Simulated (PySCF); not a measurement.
**Tm(OCH3)3(H2O): one run**

Tm(OCH3)3(H2O) (singlet in the valence; each metal's 4f electrons, 12 of them, lie in its core potential, out of spins and levels). PySCF 2.14.0, RKS r2SCAN, Tm lcecp-1-SVP with ECP58, O def2-SVP, C def2-SVP, H def2-SVP; non-relativistic Hamiltonian with scalar-relativistic core potentials where named; density fitting; no spin-orbit coupling. Purpose: level r2SCAN.

```python
mol = gto.M(atom='''
Tm     0.15440    -0.15440    -0.01109
O      1.10903     1.34849     0.97850
C      1.84467     2.23207     1.73220
H      2.63662     2.73461     1.13953
H      1.21654     3.03575     2.16994
H      2.35448     1.73641     2.58327
O     -1.34849    -1.10903     0.97850
C     -2.23207    -1.84467     1.73220
H     -2.73461    -2.63662     1.13953
H     -1.73641    -2.35448     2.58327
H     -3.03575    -1.21654     2.16994
O      1.22037    -1.22037    -1.36973
C      1.99524    -1.99524    -2.19895
H      1.79144    -1.79144    -3.26996
H      3.07984    -1.82108    -2.04491
H      1.82108    -3.07984    -2.04491
O     -1.35407     1.35407    -1.09825
H     -1.19992     2.29426    -0.94073
H     -2.29426     1.19992    -0.94073''',
    basis={'Tm': 'lcecp-1-SVP', 'O': 'def2-SVP', 'C': 'def2-SVP', 'H': 'def2-SVP'},
    ecp={'Tm': 'lcecp-1-SVP'},
    charge=0, spin=0)
mf = dft.RKS(mol, xc='R2SCAN')
mf.grids.atom_grid = (75, 302)  # f atoms: unpruned, at least (60, 302)
mf = mf.density_fit()  # fitting sets: Tm AutoAux, O def2-universal-JKFIT, C def2-universal-JKFIT, H def2-universal-JKFIT
mf.conv_tol = 1e-08; mf.max_cycle = 55
mf.kernel(dm0)  # dm0: converged density of the relaxed state
mf.nuc_grad_method().kernel()
```

Run from Python with OMP_NUM_THREADS=4; the lines above give its settings. Where DIIS fails, smearing, a level shift and second-order steps follow.
It took 24 s on 4 threads of Intel(R) Xeon(R) Platinum 8488C (Sapphire Rapids) (shared host), from an already converged density.

**Question.** Where do the frontier levels lie, over both spins?

**Answer.** HOMO -5.33 eV, LUMO -0.74 eV. The 4f levels lie in the core potential and are missing.

**Question.** What are the Mulliken charges and spins?

**Answer.** 
```csv
atom,charge (e),spin (e)
Tm1,1.037,0.000
O2,-0.602,0.000
C3,0.188,0.000
H4,0.002,0.000
H5,-0.006,0.000
H6,0.006,0.000
O7,-0.602,0.000
C8,0.188,0.000
H9,0.002,0.000
H10,0.006,0.000
H11,-0.006,0.000
O12,-0.599,0.000
C13,0.190,0.000
H14,-0.001,0.000
H15,0.002,0.000
H16,0.002,0.000
O17,-0.281,0.000
H18,0.237,0.000
H19,0.237,0.000
```
The spin of the 4f electrons in the core isn't counted.

**Question.** What forces act on the atoms (eV/Å)?

**Answer.** 
```
Tm  -0.06  0.06 -0.04
O   -0.09 -0.09 -0.08
C    0.12  0.14  0.12
H    0.03  0.02 -0.02
H   -0.03  0.03  0.02
H    0.02 -0.01  0.03
O    0.09  0.09 -0.08
C   -0.14 -0.12  0.12
H   -0.02 -0.03 -0.02
H    0.01 -0.02  0.03
H   -0.03  0.03  0.02
O   -0.07  0.07  0.07
C    0.12 -0.12 -0.13
H   -0.01  0.01 -0.04
H    0.04  0.00  0.00
H    0.00 -0.04  0.00
O    0.14 -0.14 -0.05
H    0.00  0.13  0.03
H   -0.13  0.00  0.03
```
Forces carry noise of the integration grid, about 0.01 to 0.03 eV/Å.

The geometry was relaxed with PBE0 (Tm lcecp-1-SVP with ECP58, O def2-SVP, C def2-SVP, H def2-SVP).

An lcecp potential fixes the number of 4f electrons, so in runs with it no electron can move into or out of that shell.
